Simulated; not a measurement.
`C=C[Si](F)(F)F` + `BN[SiH](F)F` → `F[SiH](F)[Si](F)(F)F` + `BNC=C`  (redistribution)

Calculated with an electronic-structure code (gas phase, PBE0-D4/def2-TZVP geometries, no zero-point term in ΔE). CBS: MP2 limit from def2 TZ/QZ plus the TZ coupled-cluster correction, frozen cores. DFT in def2-TZVPP. HSE06 is defined as in plane-wave codes. One conformer a species, not always the lowest.

**Question.** Is it downhill or uphill in electronic energy at CCSD(T)/CBS, and by how much? (Best estimate.)

**Answer.** Computed: Uphill: ΔE = +150.4 kJ/mol.

**Question.** What do these levels give: revPBE-D4, r2SCAN-D4, HSE06-D4, PBE, r2SCAN, r2SCAN0, HSE06, MP2/def2-TZVPP, CCSD/def2-TZVPP, MP2/def2-QZVPP, SCS-MP2/def2-QZVPP, MP2/CBS(def2)? (Estimate.)

**Answer.** Computed: revPBE-D4 113.5, r2SCAN-D4 136.4, HSE06-D4 126.6, PBE 111.1, r2SCAN 136.3, r2SCAN0 144.4, HSE06 126.1, MP2/def2-TZVPP 155.6, CCSD/def2-TZVPP 153.3, MP2/def2-QZVPP 155.5, SCS-MP2/def2-QZVPP 154.1, MP2/CBS(def2) 155.3 kJ/mol.

**Question.** What do rigid-rotor, harmonic-oscillator terms from PBE0-D4/def2-TZVP frequencies (298.15 K, 1 bar) make of the CCSD(T)/CBS value? (An estimate is asked.)

**Answer.** The program gave: ΔZPE = +1.6 kJ/mol, ΔH = +152.4 kJ/mol, ΔS = -2 J/(mol·K), ΔG = +152.9 kJ/mol. Modes under 50 cm⁻¹ make the entropy rough.

Largest T1 diagnostic among the species: 0.013.

From PBE to PBE0 (25 % exact exchange), in def2-TZVPP and without D4, ΔE moves by +15.1 kJ/mol. At CCSD(T), def2-SVP lies −8.2 kJ/mol from the extrapolated value and def2-TZVPP +0.3 kJ/mol. Leaving LDA and LC-ωPBE aside and taking each functional with its dispersion term where it has one, the values, not all of them listed here, spread over 38.3 kJ/mol, from PBE-D4 to ωB97M-V.

Wall times of runs on species here (8 to 10 atoms): revPBE-D4/def2-TZVPP single point (4 runs), 0.85 to 2.2 s each; PBE0-D4/def2-TZVPP single point (4 runs), 1.3 to 2.9 s each; r2SCAN-D4/def2-TZVPP single point (4 runs), 1.8 to 4.5 s each; wB97M-V/def2-TZVPP single point (4 runs), 3.9 to 9.5 s each; PBE0-D4/def2-TZVP relaxation (4 runs), 9 to 32 s each; CCSD(T)/def2-TZVPP single point (4 runs), 26 s to 2.1 min each. They ran on 2 to 4 threads of various AMD EPYC and Intel Xeon processors. The hosts were shared, and the program was a development build.
